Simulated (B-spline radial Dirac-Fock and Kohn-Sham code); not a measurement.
Auger decay of the K hole in Lr⁴⁺

System: the Lr⁴⁺ ion in the configuration 1s2 2s2 2p6 3s2 3p6 3d10 4s2 4p6 4d10 4f14 5s2 5p6 5d10 5f13 6s2 6p6.

Calculated with a B-spline atomic structure program, using a relativistic independent-particle model: LDA orbitals of the hole state, radiative multipoles to third order, Auger rates from the Coulomb interaction with a continuum orbital, Dirac-Fock energies. Kinetic energies are configuration averages from the vacuum level; the two-hole energies are estimated from single-hole states. The rates lack the Breit term, which in heavy atoms raises K-L1L1 and K-L1L2.

```
transition  kinetic energy (eV)  width (meV)  share (%)
    K-L1L1              92331.0          301       11.6
    K-L1L2              93319.0          528       20.3
    K-L1L3             100129.3          192        7.4
    K-L2L3             101041.5          398       15.3
    K-L3L3             107836.3          105        4.0
    K-L1M1             114729.2          126        4.8
    K-L1M2             115157.4          126        4.9
    K-L2M1             115701.6         88.3        3.4
    K-L2M3             117778.5         88.2        3.4
    K-L3M2             122893.2         71.3        2.7
```

The listed channels hold 78 % of the non-radiative rate. Summed by principal shells, of 2.60 eV in all: KLL 59.6 %, KLM 26.0 %, KLN 7.1 %, KMM 2.7 %, KLO 1.9 %, KMN 1.5 %.
